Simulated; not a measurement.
Reaction (ligand exchange at a B–N bond): `COB(N)OC` + HBr → `COB(Br)OC` + NH₃

Calculated with an electronic-structure code (gas phase, PBE0-D4/def2-TZVP geometries, no zero-point term in ΔE). CCSD(T)/CBS is the MP2 limit (def2-TZVPP, def2-QZVPP) plus CCSD(T) − MP2 in def2-TZVPP, frozen cores. This one scheme is used for every species. Functionals use def2-TZVPP. For Br outer-core shells are correlated without core-valence functions, which leaves a few kJ/mol of doubt a bond. Scalar relativity is left out up to krypton. Each species was taken in one conformer, which may not be the lowest.

CCSD(T)/CBS gives +1.6 kcal/mol.

Question: Another level gave +2.9 kcal/mol. Which?
A. CCSD/def2-TZVPP
B. HF/def2-TZVPP
C. MP2/def2-TZVPP
D. RPA@PBE/def2-TZVPP

Answer: A. CCSD/def2-TZVPP 2.9, HF/def2-TZVPP 4.7, RPA@PBE/def2-TZVPP 1.9, MP2/def2-TZVPP 0.7 kcal/mol.

Largest T1 diagnostic among the species: 0.011.

In def2-TZVPP, CCSD(T) changes the Hartree–Fock value by −2.6 kcal/mol (the triples alone add −0.7 kcal/mol) and MP2 changes it by −4.0 kcal/mol. From PBE to PBE0 (25 % exact exchange), in def2-TZVPP and without D4, ΔE moves by +0.8 kcal/mol.

CCSD(T)/CBS has its own doubt, a few kJ/mol and more with outer-core shells, so smaller differences from it don't rank the levels.

Wall-clock times of runs on species here: PBE0-D4/def2-TZVP vibrational analysis (4 runs), 3.5 s to 2.3 min each. They ran on 2 to 8 threads of AMD EPYC 7R13 or Arm Neoverse V1 (where recorded), plus one NVIDIA H100 GPU for one of the runs. Some shared hosts and GPUs; development build.
